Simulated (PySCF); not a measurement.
**Atomic charges against the basis set**

Compound: C₃H₃BN₂.
Structure used (PBE0-D3(BJ)/def2-SVP), in Å, numbered top down from 1:
```
atom  x, y, z in Å
C1    -1.115   -0.461    0.137
B2     0.321    0.094   -0.053
C3     1.563   -0.816   -0.094
N4     2.479   -1.529   -0.121
C5     0.565    1.610   -0.197
N6     0.719    2.756   -0.302
H7    -1.779   -0.066   -0.651
H8    -1.177   -1.556    0.167
H9    -1.518   -0.049    1.081
```

PBE0 throughout (PySCF), one geometry, spherical d and f functions. Geometry: PBE0-D3(BJ)/def2-SVP; no solvent, vibrations or thermal averaging. Atoms taken as equivalent share a column and are averaged.

Mulliken charges (e):

```tsv
basis	functions	C1	B2	C3/C5	N4/N6	H7/H8/H9
STO-3G	33	-0.336	+0.352	-0.016	-0.152	+0.107
6-31G	60	-0.732	+0.655	-0.065	-0.218	+0.214
pcSseg-0	60	-1.079	+1.139	-0.152	-0.297	+0.279
6-31G*	90	-0.716	+0.385	+0.100	-0.271	+0.224
cc-pVDZ	99	-0.160	+0.202	-0.048	-0.107	+0.089
def2-SVP	99	-0.162	+0.036	-0.073	-0.014	+0.099
aug-cc-pVDZ	165	+0.553	+0.702	+0.083	-0.414	-0.197
6-311+G(2d,p)	180	-0.676	+0.629	-0.045	-0.221	+0.193
def2-TZVP	204	-0.405	+0.217	-0.159	-0.002	+0.170
cc-pVTZ	222	-0.334	+0.237	-0.086	-0.067	+0.134
IGLO-III	240	-0.515	+0.545	+0.024	-0.270	+0.154
```

IAO charges (e):

| basis | functions | C1 | B2 | C3/C5 | N4/N6 | H7/H8/H9 |
| --- | --- | --- | --- | --- | --- | --- |
| STO-3G | 33 | -0.520 | +0.259 | -0.014 | -0.101 | +0.164 |
| 6-31G | 60 | -0.580 | +0.262 | +0.028 | -0.151 | +0.188 |
| pcSseg-0 | 60 | -0.572 | +0.241 | +0.037 | -0.150 | +0.186 |
| 6-31G* | 90 | -0.564 | +0.261 | +0.032 | -0.153 | +0.182 |
| cc-pVDZ | 99 | -0.563 | +0.254 | +0.029 | -0.146 | +0.182 |
| def2-SVP | 99 | -0.554 | +0.246 | +0.031 | -0.146 | +0.179 |
| aug-cc-pVDZ | 165 | -0.575 | +0.257 | +0.037 | -0.158 | +0.187 |
| 6-311+G(2d,p) | 180 | -0.578 | +0.257 | +0.038 | -0.158 | +0.188 |
| def2-TZVP | 204 | -0.579 | +0.258 | +0.036 | -0.157 | +0.187 |
| cc-pVTZ | 222 | -0.580 | +0.258 | +0.035 | -0.155 | +0.188 |
| IGLO-III | 240 | -0.580 | +0.258 | +0.037 | -0.158 | +0.188 |

Hirshfeld charges (e):

```tsv
basis	functions	C1	B2	C3/C5	N4/N6	H7/H8/H9
STO-3G	33	-0.090	+0.263	-0.017	-0.124	+0.037
6-31G	60	-0.152	+0.261	+0.007	-0.155	+0.063
pcSseg-0	60	-0.161	+0.254	+0.008	-0.149	+0.063
6-31G*	90	-0.152	+0.257	+0.016	-0.163	+0.063
cc-pVDZ	99	-0.166	+0.250	+0.010	-0.150	+0.066
def2-SVP	99	-0.171	+0.252	+0.015	-0.155	+0.066
aug-cc-pVDZ	165	-0.177	+0.259	+0.017	-0.162	+0.069
6-311+G(2d,p)	180	-0.167	+0.256	+0.017	-0.163	+0.068
def2-TZVP	204	-0.172	+0.256	+0.017	-0.162	+0.069
cc-pVTZ	222	-0.174	+0.255	+0.017	-0.160	+0.068
IGLO-III	240	-0.176	+0.258	+0.017	-0.162	+0.069
```

Some averages cover members that differ in this geometry, most widely: H7/H8/H9, Mulliken in aug-cc-pVDZ -0.336 to -0.107; C3/C5, Mulliken in aug-cc-pVDZ +0.031 to +0.134 e.

Task: Which scheme is steadiest as the basis changes?

Result: Largest range over the bases for any column: IAO 0.06 e, Hirshfeld 0.09 e, Mulliken 1.63 e. IAO charges move least and Mulliken charges most, counted in e. Without the minimal STO-3G basis the ranges are IAO 0.03, Hirshfeld 0.03, Mulliken 1.63 e.

Task: How much do the charges still move between the two largest bases, cc-pVTZ and IGLO-III?

Result: At most, over all atoms: Mulliken 0.308 e, IAO 0.003 e, Hirshfeld 0.003 e.

Task: What do the same runs give for the total energy, the frontier levels and the dipole moment?

Result: 
```json
{"basis": "STO-3G", "energy (Eh)": "-247.0087", "HOMO (eV)": "-8.29", "LUMO (eV)": "-1.36", "μ (D)": "2.92"}
{"basis": "6-31G", "energy (Eh)": "-250.0803", "HOMO (eV)": "-10.09", "LUMO (eV)": "-3.56", "μ (D)": "3.67"}
{"basis": "pcSseg-0", "energy (Eh)": "-249.5947", "HOMO (eV)": "-10.43", "LUMO (eV)": "-3.83", "μ (D)": "3.69"}
{"basis": "6-31G*", "energy (Eh)": "-250.1504", "HOMO (eV)": "-9.96", "LUMO (eV)": "-3.59", "μ (D)": "3.56"}
{"basis": "cc-pVDZ", "energy (Eh)": "-250.1719", "HOMO (eV)": "-10.00", "LUMO (eV)": "-3.62", "μ (D)": "3.54"}
{"basis": "def2-SVP", "energy (Eh)": "-249.9661", "HOMO (eV)": "-10.12", "LUMO (eV)": "-3.70", "μ (D)": "3.59"}
{"basis": "aug-cc-pVDZ", "energy (Eh)": "-250.1848", "HOMO (eV)": "-10.20", "LUMO (eV)": "-3.84", "μ (D)": "3.72"}
{"basis": "6-311+G(2d,p)", "energy (Eh)": "-250.2244", "HOMO (eV)": "-10.24", "LUMO (eV)": "-3.88", "μ (D)": "3.75"}
{"basis": "def2-TZVP", "energy (Eh)": "-250.2447", "HOMO (eV)": "-10.20", "LUMO (eV)": "-3.83", "μ (D)": "3.71"}
{"basis": "cc-pVTZ", "energy (Eh)": "-250.2373", "HOMO (eV)": "-10.17", "LUMO (eV)": "-3.79", "μ (D)": "3.67"}
{"basis": "IGLO-III", "energy (Eh)": "-250.2492", "HOMO (eV)": "-10.23", "LUMO (eV)": "-3.86", "μ (D)": "3.74"}
```

The dipole is fixed by the density alone, so its range of 0.83 D shows that the density itself changes with the basis, not only its division among atoms.

Cost: 11 timed runs behind this (inputs of 9 atoms) took 1.5 to 16 s of wall time each (median 5 s), on one thread of Intel Xeon 6975P-C. For example: PBE0/STO-3G NMR shielding, 1.5 s; PBE0/6-31G NMR shielding, 3.1 s; PBE0/def2-SVP NMR shielding, 4.7 s; PBE0/aug-cc-pVDZ NMR shielding, 9.3 s; PBE0/def2-TZVP NMR shielding, 13 s; PBE0/IGLO-III NMR shielding, 16 s. The times give a sense of scale, and aren't a controlled comparison. The hosts were shared, so the times are rough.
